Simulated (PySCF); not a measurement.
C3H12AlN, charge +1, doublet, geometry from GFN2-xTB (such geometries of metal compounds can be far from the true shape) (a state made from the parent by changing its charge; the spin is typed, not shown lowest); B3LYP5/6-31G* run with PySCF.

The PySCF input:
```python
from pyscf import gto, scf, dft

mol = gto.M(
    atom='''
Al    0.712480    1.090169    0.916447
H     2.259694    0.825679    0.692636
H     0.184205    2.474168    0.331014
H     0.201268    0.753315    2.379016
C     0.260725    0.005916   -1.576641
N    -0.164116   -0.306283   -0.213466
C    -1.595996   -0.059358   -0.055509
C     0.192719   -1.671939    0.163492
H    -0.301767   -0.568991   -2.316603
H     1.324605   -0.210970   -1.693265
H     0.100699    1.073034   -1.772696
H    -1.909524   -0.324667    0.956317
H    -2.186610   -0.635253   -0.772432
H    -1.801596    1.006158   -0.214228
H    -0.304546   -2.406199   -0.474987
H     1.272659   -1.807027    0.077681
H    -0.097205   -1.855185    1.199950
''',
    basis='6-31g*',
    charge=1,
    spin=1,
    verbose=4,
)

mf = dft.UKS(mol)
mf.xc = 'b3lyp5'
mf.kernel()
```

The log (banner, timings and long lists left out):

```
PySCF version 2.14.0

[INPUT] verbose = 4
[INPUT] num. atoms = 17
[INPUT] num. electrons = 49
[INPUT] charge = 1
[INPUT] spin (= nelec alpha-beta = 2S) = 1
[INPUT] symmetry False subgroup None
[INPUT] Mole.unit = angstrom
[INPUT] Symbol           X                Y                Z      unit          X                Y                Z       unit  Magmom
[...]
nuclear repulsion = 255.783080221081
number of shells = 56
number of NR pGTOs = 207
number of NR cGTOs = 98
basis = 6-31g*
ecp = {}

******** <class 'pyscf.dft.uks.UKS'> ********
method = UKS
initial guess = minao
damping factor = 0
level_shift factor = 0
DIIS = <class 'pyscf.scf.diis.CDIIS'>
diis_start_cycle = 1
diis_space = 8
diis_damp = 0
SCF conv_tol = 1e-09
SCF conv_tol_grad = None
SCF max_cycles = 50
direct_scf = True
direct_scf_tol = 1e-13
number electrons alpha = 25  beta = 24
XC library pyscf.dft.libxc version 7.1.2
    S. Lehtola, C. Steigemann, M. J. T. Oliveira, and M. A. L. Marques,  SoftwareX 7, 1–5 (2018)
XC functionals = b3lyp5
    P. A. M. Dirac,  Math. Proc. Cambridge Philos. Soc. 26, 376 (1930)
    F. Bloch,  Z. Phys. 57, 545 (1929)
    A. D. Becke,  Phys. Rev. A 38, 3098 (1988)
    C. Lee, W. Yang, and R. G. Parr,  Phys. Rev. B 37, 785 (1988)
    B. Miehlich, A. Savin, H. Stoll, and H. Preuss,  Chem. Phys. Lett. 157, 200 (1989)
    S. H. Vosko, L. Wilk, and M. Nusair,  Can. J. Phys. 58, 1200 (1980)
radial grids:
    Treutler-Ahlrichs [JCP 102, 346 (1995); DOI:10.1063/1.469408] (M4) radial grids

becke partition: Becke, JCP 88, 2547 (1988); DOI:10.1063/1.454033
pruning grids: <function nwchem_prune>
grids dens level: 3
symmetrized grids: False
atomic radii adjust function: <function treutler_atomic_radii_adjust>
small_rho_cutoff = 0
Set gradient conv threshold to 3.16228e-05
tot grids = 193136
init E= -418.64503231202

cycle= 1 E= -418.156190230404  delta_E= 0.489  |g|= 0.225  |ddm|=  2.3
cycle= 2 E= -418.138904666102  delta_E= 0.0173  |g|= 0.346  |ddm|= 0.545
cycle= 3 E= -418.188663063947  delta_E= -0.0498  |g|= 0.0458  |ddm|= 0.273
cycle= 4 E= -418.189811861545  delta_E= -0.00115  |g|= 0.0387  |ddm|= 0.0995
cycle= 5 E= -418.190747322318  delta_E= -0.000935  |g|= 0.0105  |ddm|= 0.0404
cycle= 6 E= -418.190936299441  delta_E= -0.000189  |g|= 0.00645  |ddm|= 0.0343
cycle= 7 E= -418.190995751911  delta_E= -5.95e-05  |g|= 0.00206  |ddm|= 0.0213
cycle= 8 E= -418.191000234774  delta_E= -4.48e-06  |g|= 0.000948  |ddm|= 0.00507
cycle= 9 E= -418.191001185844  delta_E= -9.51e-07  |g|= 0.000222  |ddm|= 0.00243
cycle= 10 E= -418.191001245182  delta_E= -5.93e-08  |g|= 8.37e-05  |ddm|= 0.000621
cycle= 11 E= -418.191001250093  delta_E= -4.91e-09  |g|= 3.68e-05  |ddm|= 0.000224
cycle= 12 E= -418.191001251146  delta_E= -1.05e-09  |g|= 1.77e-05  |ddm|= 0.000101
cycle= 13 E= -418.19100125148  delta_E= -3.34e-10  |g|= 3.86e-06  |ddm|= 3.77e-05
Extra cycle  E= -418.191001251472  delta_E= 8.53e-12  |g|= 5.57e-06  |ddm|= 1.44e-05
converged SCF energy = -418.191001251472  <S^2> = 0.75961586  2S+1 = 2.0095929
```
